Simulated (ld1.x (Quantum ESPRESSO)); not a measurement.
Lu: RRKJ pseudisation with PBEsol, fully relativistic reference atom.

ld1.x (Quantum ESPRESSO) 7.5 was run on this input:

```
&input
   title='Lu', zed=71., rel=2, dft='PBESOL', iswitch=3,
   config='[Xe] 4f14 5d1 6s1.5 6p0', rel_dist='average',
   nld=7, rlderiv=3.20, eminld=-5.0, emaxld=5.0, deld=0.02
 /
 &inputp
   pseudotype=2, tm=.false., rho0=0.005, lloc=-1, rcloc=0.65,
   nlcc=.true.,
   file_pseudopw='Lu.UPF', file_wfcaegen='ae.wfc', file_wfcncgen='nc.wfc', file_beta='beta', file_chi='chi'
 /
4
6S  1  0   1.50   0.00  2.95  2.95  0.0
5P  2  1   6.00   0.00  2.35  2.35  0.0
5D  3  2   1.00   0.00  2.00  2.00  0.0
4F  4  3  14.00   0.00  0.65  0.65  0.0
 &test
   configts(1)='4f14 5p6 5d1 6s1.5 6p0'
 /
```

Command:

```bash
ld1.x < Lu.in > Lu.out
```

Output (shortened: banner, matrices, multipoles, cross overlaps and the repeated all-electron block are left out):

```
[... start of the log left out ...]
     Wfc 5P LC norm =  0.99976751 SC norm =  0.00023242 missing  0.00000007

     Wfc 5D LC norm =  0.99992614 SC norm =  0.00007383 missing  0.00000003

     Wfc 5D LC norm =  0.99993261 SC norm =  0.00006451 missing  0.00000287

     Wfc 4F LC norm =  0.99922404 SC norm =  0.00077596 missing  0.00000000

     Wfc 4F LC norm =  0.99924504 SC norm =  0.00075493 missing  0.00000003

      Wfc   6S  rcut= 2.966  Estimated cut-off energy=        5.03 Ry
      Using 4 Bessel functions for this wfc, rho(0) = 0.005
      This function has    0 nodes for 0 < r <    2.966

      Wfc   5P  rcut= 2.369  Estimated cut-off energy=       33.22 Ry
      This function has    0 nodes for 0 < r <    2.369

      Wfc   5P  rcut= 2.369  Estimated cut-off energy=       32.94 Ry
      This function has    0 nodes for 0 < r <    2.369

      Wfc   5D  rcut= 1.988  Estimated cut-off energy=       58.31 Ry
      This function has    0 nodes for 0 < r <    1.988

      Wfc   5D  rcut= 1.988  Estimated cut-off energy=       58.22 Ry
      This function has    0 nodes for 0 < r <    1.988

      Wfc   4F  rcut= 0.646  Estimated cut-off energy=      704.95 Ry
      This function has    0 nodes for 0 < r <    0.646
      l=   3 integral=    0.000005987 r(ikk)     0.731484040

 %%%%%%%%%%%%%%%%%%%%%%%%%%%%%%%%%%%%%%%%%%%%%%%%%%%%%%%%%%%%%%%%%%%%%%%%%%%%%%
     Error in routine compute_chi (1):
     chi too large beyond r_c
 %%%%%%%%%%%%%%%%%%%%%%%%%%%%%%%%%%%%%%%%%%%%%%%%%%%%%%%%%%%%%%%%%%%%%%%%%%%%%%

     stopping ...
```

The run stopped because the function χ = (ε − T − V_loc)φ does not vanish beyond the cutoff radius.

The run took about 0.32 s on one core of a shared server CPU.
